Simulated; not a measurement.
Basis sets compared for CdMe(OMe) (C₂H₆CdO). Charge 0, multiplicity 1. Geometry PBE0-D4/def2-SVP. The program on 4 threads of Intel Xeon on a shared host; times are rough, and most runs start from earlier orbitals.

Cartesian coordinates in Å:
```
Cd -0.2782 -0.4134 -0.4204
C -0.8823 -2.4103 -0.5026
H -1.3777 -2.6956 0.4365
H -0.0136 -3.0663 -0.6566
H -1.5890 -2.5595 -1.3321
O 0.2458 1.4895 -0.4914
C 0.8368 2.2297 0.5183
H 0.2053 2.3404 1.4267
H 1.0389 3.2580 0.1584
H 1.8141 1.8273 0.8631
```

In the def2 sets Cd takes a core potential; there is no spin–orbit coupling.

Binding counts from free atoms (Cd singlet, C triplet, H doublet, O triplet) in the same basis, without a counterpoise term.

```tsv
level	functions	energy (Eh)	HOMO (eV)	LUMO (eV)	binding per atom (eV)	wall time
PBE-D4/def2-SVP	103	-322.4467	-5.10	-1.17	3.51	1.5 s
PBE-D4/def2-TZVP	169	-322.6701	-5.28	-1.36	3.49	2.1 s
r2SCAN-D4/def2-TZVP	169	-322.8245	-5.54	-1.05	3.44	3.3 s
PBE0-D4/def2-SVP	103	-322.4506	-6.59	-0.37	3.45	1.9 s
PBE0-D4/def2-TZVP (with forces)	169	-322.6690	-6.75	-0.55	3.42	4.5 s
```

(1) Estimate the rows for PBE-D4/def2-TZVPD, r2SCAN-D4/def2-TZVPD, PBE0-D4/def2-TZVPD.

## Answers

(1) 
```
               level  functions  energy (Eh)  HOMO (eV)  LUMO (eV)  binding per atom (eV)  wall time
   PBE-D4/def2-TZVPD        208    -322.6724      -5.34      -1.45                   3.49      3.1 s
r2SCAN-D4/def2-TZVPD        208    -322.8263      -5.58      -1.12                   3.44      4.9 s
  PBE0-D4/def2-TZVPD        208    -322.6709      -6.79      -0.68                   3.43      3.9 s
```
